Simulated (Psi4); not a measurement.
Here is a job for Psi4.
```
memory 2 GB

molecule {
1 3
O    -0.00000000   -0.00000000   -0.11663637
H     0.00000000    0.00000000    0.93309097
}

set {
  basis def2-sv(p)
  reference uhf
  stability_analysis follow
  scf_type pk
}

energy('scf')
print_variables()
```

Question: Predict the total energy from HF/def2-SV(P) in Psi4.

Answer: -74.8974 Eh

Question: What is the computed number of basis functions (HF/def2-SV(P))?

Answer: 16

Question: What is the computed nuclear repulsion energy (HF/def2-SV(P))?

Answer: 4.0329 Eh

These values belong to the state on which the SCF converged, which isn't shown to be the lowest.
